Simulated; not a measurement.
Level of theory: frozen-core CCSD(T)/def2-TZVPP // PBE0-D4/def2-TZVP run with an electronic-structure code.

Input:
```yaml
crystal:
  periodic: [false, false, false]
  atoms:
    - { symbol: Cl, position_ang: [1.726501, 0.934098, -0.019216] }
    - { symbol: Si, position_ang: [-0.00779, -0.14057, 0.006369] }
    - { symbol: Cl, position_ang: [-1.612852, 1.116688, -0.073681] }
    - { symbol: H, position_ang: [-0.069855, -0.898583, 1.270451] }
    - { symbol: H, position_ang: [-0.036004, -1.011633, -1.183923] }
basis:
  gaussian: { orbitals: def2-TZVPP }
correlation:
  method: ccsd_t
```

Output:

```
WARN dft: RAYON_NUM_THREADS=2 ignored (pool sized by the plan → 2); use --threads N
Functional definition: HF
895 factors; integrals over basis functions are off by at most 6.8e-4 eV
mean field evaluation 1: about -32903.8271 eV, gradient 1.6e1 eV
mean field evaluation 2: about -32904.0208 eV, gradient 1.7e1 eV
mean field evaluation 4: about -32905.0275 eV, gradient 2.0e0 eV
mean field evaluation 8: about -32905.0495 eV, gradient 1.0e-1 eV
mean field evaluation 16: about -32904.6183 eV, gradient 7.7e0 eV
mean field -32905.04958210 eV, -1209.2382682983 hartree, gradient 3.6e-6 eV, S^2 0.000000; 0 other end points of the search recorded, 0 dependent functions left out
15 core orbitals not correlated
reference -32905.04958210 eV, -1209.2382682983 hartree; 10, 10 occupied and 129, 129 virtual orbitals, 895 factors
second order -13.60622403 eV of doubles, -0.00000000 eV of singles
cycle   1  -14.47390176 eV  change   -8.7e-1 eV  update   7.1e-2
cycle   2  -14.81036793 eV  change   -3.4e-1 eV  update   2.0e-2
cycle   3  -14.85347458 eV  change   -4.3e-2 eV  update   8.0e-3
cycle   4  -14.84777105 eV  change    5.7e-3 eV  update   1.9e-3
cycle   5  -14.84733499 eV  change    4.4e-4 eV  update   6.0e-4
cycle   6  -14.84728515 eV  change    5.0e-5 eV  update   1.7e-4
cycle   7  -14.84725379 eV  change    3.1e-5 eV  update   5.3e-5
cycle   8  -14.84726708 eV  change   -1.3e-5 eV  update   1.6e-5
perturbative correction -0.59986917 eV, -0.0220447854 hartree
Total energy: -32920.49671835 eV, -1209.8059400852 hartree
```

Cost: very roughly 12 core-seconds.
